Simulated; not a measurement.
C$_{2}$H$_{2}$FGaO$_{2}$, SMILES `OC1=[CH][Ga]([F])[O]1`, relaxed with RKS PBE0-D4/def2-TZVP from a GFN2-xTB geometry. The force threshold is 0.005 eV/Å; the program also tests the step.

Charge 0, multiplicity 1.

Start:

```xyz
8

O     1.601    0.178    1.125
C     0.523    0.078    0.360
C    -0.213   -1.061    0.233
Ga   -1.343   -0.002   -1.000
F    -2.544    0.623   -2.111
O     0.153    1.144   -0.308
H     1.944    1.082    1.050
H    -0.122   -2.041    0.652
```

| step | energy (eV) | largest force (eV/Å) | largest move (Å) |
| --- | --- | --- | --- |
| 1 | -61283.6319 | 1.854 | 0.000 |
| 2 | -61283.7502 | 1.041 | 0.058 |
| 3 | -61283.7786 | 0.245 | 0.042 |
| 4 | -61283.7806 | 0.119 | 0.009 |
| 5 | -61283.7815 | 0.093 | 0.012 |
| 6 | -61283.7817 | 0.054 | 0.006 |
| 7 | -61283.7818 | 0.006 | 0.003 |
| 8 (rejected) | -61283.7818 | 0.007 | 0.001 |
| 9 | -61283.7818 | 0.001 | 0.001 |

End:

```xyz
8

O     1.593    0.176    1.118
C     0.516    0.078    0.355
C    -0.257   -1.048    0.192
Ga   -1.293   -0.007   -0.957
F    -2.482    0.583   -2.055
O     0.149    1.159   -0.312
H     1.920    1.081    1.031
H    -0.147   -2.024    0.629
```

Run time 36 s (4 threads of an Arm Neoverse V2 on a shared host); peak host memory 0.62 GiB.
